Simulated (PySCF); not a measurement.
Species: TeOCl2.
SMILES: `O=[Te](Cl)Cl`

The closed-shell ground state was solved at several levels (PySCF, density fitting, gas phase). Geometry: PBE0-D3(BJ)/def2-SVP; no solvent, vibrations or thermal averaging. Atoms past krypton carry effective core potentials; spin–orbit coupling is left out.

```tsv
level	basis functions	HOMO (eV)	LUMO (eV)	gap (eV)	dipole (D)
PBE0/pcSseg-1 (def2-TZVP on Te)	115	-8.79	-2.99	5.80	3.45
B3LYP/def2-SVPD	112	-8.66	-3.41	5.25	3.38
```

Q: Estimate the row for B3LYP/pcSseg-1 (def2-TZVP on Te), a basis of 115 functions; the other rows only guide the guess.

A: HOMO -8.52 eV, LUMO -3.15 eV, gap 5.37 eV, dipole 3.46 D.

Q: Over all these levels, which gives the widest orbital gap and which the narrowest?

A: PBE0/pcSseg-1 (def2-TZVP on Te) (global hybrid, 25 % exact exchange) has the widest, 5.80 eV, and B3LYP/def2-SVPD (global hybrid, 20 % exact exchange) the narrowest, 5.25 eV. Functional and basis both differ between the two, so the spread mixes both effects.

Q: How far do the dipole and the HOMO energy spread over the levels?

A: The dipole runs from 3.38 to 3.46 D (mean 3.43 D) and the HOMO from -8.79 to -8.52 eV.

Wall times with 4 atoms in the input: B3LYP/pcSseg-1 Te:def2-TZVP NMR shielding, 6 s; PBE0/pcSseg-1 Te:def2-TZVP NMR shielding, 6.2 s; TDDFT B3LYP/def2-SVPD, 7.5 s. They ran on one thread (processor not recorded). Each time covers all that its run computed.
